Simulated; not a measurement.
The first iterations of a band of CH3 + ClGeH3 (9 atoms, charge 0, multiplicity 2).

The calculation used UKS B3LYP-D4/def2-SVP.

```
movable images  : 5
climbing image  : yes
spring          : 5.0 eV/Å²
optimiser       : quadratic models (default)
start path      : through a guess of the saddle point
force threshold : 0.05 eV/Å
iteration limit : 50
end points      : relaxed
```

Image 0:

```xyz
9
Properties=species:S:1:pos:R:3
Cl 0.330 -0.092 0.104
Ge 2.277 -0.424 1.028
C -2.691 0.504 -1.210
H 2.086 -0.354 2.553
H 3.222 0.684 0.533
H 2.770 -1.814 0.591
H -2.208 0.793 -2.145
H -2.840 1.244 -0.423
H -2.946 -0.542 -1.030
```

Image 6:

```xyz
9
Properties=species:S:1:pos:R:3
Cl -0.735 0.097 -0.402
Ge 2.466 -0.456 1.110
C -2.370 0.437 -1.073
H 2.274 -0.385 2.645
H 3.444 0.648 0.639
H 2.992 -1.853 0.697
H -2.261 0.785 -2.109
H -2.848 1.213 -0.462
H -2.962 -0.486 -1.045
```

| iteration | highest image above the first end (eV) | largest band force component (eV/Å) |
| --- | --- | --- |
| 1 | 0.870 | 1.828 |
| 2 | 0.737 | 1.668 |

Problem. Does the band converge within its limit, and where does its top end?

Solution. The run converged. It ended after 7 iterations with the highest image 0.769 eV above the first end. A vibrational analysis at the climbing image gives one clearly imaginary mode, 369i cm⁻¹, and a faint second one (32i cm⁻¹) that may be numerical noise or a soft torsion: probably a first-order saddle point.

Time of the run: 2.4 min on 2 threads of Arm Neoverse V2 (shared host), peak memory 0.28 GiB.
